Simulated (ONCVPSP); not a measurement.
**PBE ONCV dataset for Hf, scalar-relativistic all-electron reference.**

Input for ONCVPSP 4.0.1:

```
# ATOM AND REFERENCE CONFIGURATION
# atsym  z   nc   nv     iexc    psfile
  Hf 72.00   11    3        4      upf
#
#   n    l    f
    1    0    2.00
    2    0    2.00
    2    1    6.00
    3    0    2.00
    3    1    6.00
    3    2   10.00
    4    0    2.00
    4    1    6.00
    4    2   10.00
    4    3   14.00
    5    0    2.00
    5    1    6.00
    5    2    3.00
    6    0    1.00
#
# PSEUDOPOTENTIAL AND OPTIMIZATION
# lmax
    2
#
#   l,   rc,      ep,       ncon, nbas, qcut
    0    2.20    0.00    4    7    3.20
    1    2.05    0.00    4    8    5.40
    2    1.95    0.00    4    7    5.40
#
# LOCAL POTENTIAL
# lloc, lpopt,  rc(5),   dvloc0
    4    5    1.85    4.00
#
# VANDERBILT-KLEINMAN-BYLANDER PROJECTORs
# l, nproj, debl
    0    2    3.50
    1    3    0.90
    2    3    2.20
#
# MODEL CORE CHARGE
# icmod, fcfact, rcfact
    3    3.50    1.10
#
# LOG DERIVATIVE ANALYSIS
# epsh1, epsh2, depsh
   -3.00    5.00    0.02
#
# OUTPUT GRID
# rlmax, drl
    6.00    0.01
#
# TEST CONFIGURATIONS
# ncnf
    4
# nvcnf
#   n    l    f
    3
    5    1    6.00
    5    2    2.00
    6    0    2.00
#
    3
    5    1    6.00
    5    2    2.00
    6    0    1.00
#
    3
    5    1    6.00
    5    2    2.00
    6    0    0.00
#
    3
    5    1    6.00
    5    2    0.00
    6    0    0.00
#
```

Command:

```bash
oncvpsp.x < Hf.dat > Hf.out
```

Resulting log (shortened: citation, most of the input echo, consistency checks and plot data are left out):

```
ONCVPSP  (Optimized Norm-Conservinng Vanderbilt PSeudopotential)
scalar-relativistic version 4.0.1

#   n    l    f        energy (Ha)
    1    0    2.00    -2.3992586E+03
    2    0    2.00    -4.1027288E+02
    2    1    6.00    -3.6020801E+02
    3    0    2.00    -9.3444288E+01
    3    1    6.00    -7.8490099E+01
    3    2   10.00    -6.0802113E+01
    4    0    2.00    -1.8786365E+01
    4    1    6.00    -1.3881209E+01
    4    2   10.00    -7.5449635E+00
    4    3   14.00    -5.6840839E-01
    5    0    2.00    -2.4118055E+00
    5    1    6.00    -1.2604256E+00
    5    2    3.00    -7.3020454E-02
    6    0    1.00    -1.7408895E-01

Reference configufation results
  iterations    32
  all-electron total energy (Ha)   -1.50781216D+04

Begin loop to  construct optimized pseudo wave functions
and semi-local pseudopoentials for all angular momenta

   Wellstate for l =  0  n =  8
     eigenvalue =   3.3259
     asymptotic potential =   3.8259
     half-point radius =  3.6266

Calculating optimized projector #   1

 for l=   0

    Fraction of norm inside rc  0.121083
    Optimizing pswf for qcut=   3.20 a_B^-1,  ecut=   5.14 Ha

optimize: ERROR ps0norm > uunorm, code will stop
```

The run stopped because the continuity conditions at rc already need more norm inside rc than the all-electron wave has, so norm conservation cannot be met.

The run took about 0.46 s on one core of a shared server CPU.
